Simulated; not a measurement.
Reactions of C$_{3}$H$_{9}$BO (`CBCOC`).

Gas-phase electronic energies from the program, PBE0-D4/def2-TZVP geometries. CCSD(T)/CBS adds triple-zeta CCSD(T) − MP2 to the extrapolated MP2 energy (def2 sets, frozen cores). This one scheme is used for every species. DFT in def2-TZVPP. Elements past krypton have def2 core potentials. For Sb outer-core shells are correlated without core-valence functions, which leaves a few kJ/mol of doubt a bond. Each species was taken in one conformer, which may not be the lowest. Close contacts that the SMILES don't draw, and that count in the energies: O···B 1.67 Å in `BC(O)CC`.

```
                                           reaction  r2SCAN-D4 (eV)
`CBCOC` + `NC[O][SbH2]` → `CBOCN` + `CO[CH2][SbH2]`           -0.95
                                `CBCOC` → `CB(C)CO`           -0.89
                      `CBCOC` + H–F → `COCBF` + CH₄           -1.42
       `CBCOC` + `O=CO` → `CBOC=O` + dimethyl ether           -1.03
                                `CBCOC` → `BC(O)CC`            0.02
      `CBCOC` + `[SiH3]SCS` → `CSCS[SiH3]` + `CBCO`           -0.38
                        `CBCOC` + H₂ → `BCOC` + CH₄           -0.08
                                `CBCOC` → `CC(C)BO`           -2.16
```

(1) Give the CCSD(T)/CBS values in the same order. (Best estimate.)

Largest T1 diagnostic: 0.016, for `O=CO`.

Results:

(1) The calculation gave: -1.02, -0.89, -1.35, -1.09, -0.04, -0.41, -0.13, -2.28 eV.

Wall-clock times of runs on species here (2 to 14 atoms): PBE0-D4/def2-TZVPP single point (18 runs), 0.05 to 6 s each; CCSD(T)/def2-TZVPP single point (18 runs), 0.1 s to 7.9 min each. They ran on 2 to 4 threads of various AMD EPYC, Arm Neoverse and Intel Xeon processors (where recorded). Some hosts were shared, and the program was a development build.
